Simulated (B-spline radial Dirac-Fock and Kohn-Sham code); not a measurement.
X-ray form factors of americium in several charge states

These are calculated numbers from a radial finite-basis atomic code; the model is Dirac-Fock orbitals of the configuration average with a finite nucleus.

Configurations: Am⁴⁸⁺ [Kr] 4d10 4f1; Am⁴⁹⁺ [Kr] 4d10; Am⁵⁰⁺ [Kr] 4d9; Am⁵¹⁺ [Kr] 4d8; Am⁵²⁺ [Kr] 4d7; Am⁵⁴⁺ [Kr] 4d5. The first column is f₀ of Am⁴⁸⁺, the others are differences from it.

```
s (Å⁻¹)   Am⁴⁸⁺  Δ Am⁴⁹⁺  Δ Am⁵⁰⁺  Δ Am⁵¹⁺  Δ Am⁵²⁺  Δ Am⁵⁴⁺
      0  47.000   -1.000   -2.000   -3.000   -4.000   -6.000
    0.1  46.824   -0.992   -1.983   -2.974   -3.965   -5.948
    0.2  46.304   -0.968   -1.932   -2.897   -3.862   -5.796
    0.3  45.456   -0.929   -1.850   -2.772   -3.696   -5.549
    0.4  44.309   -0.876   -1.740   -2.605   -3.474   -5.218
    0.5  42.901   -0.813   -1.607   -2.404   -3.205   -4.819
    0.7  39.483   -0.664   -1.295   -1.931   -2.574   -3.878
    0.9  35.595   -0.505   -0.961   -1.425   -1.898   -2.866
    1.1  31.622   -0.353   -0.648   -0.951   -1.263   -1.912
    1.4  26.168   -0.169   -0.277   -0.393   -0.516   -0.784
```
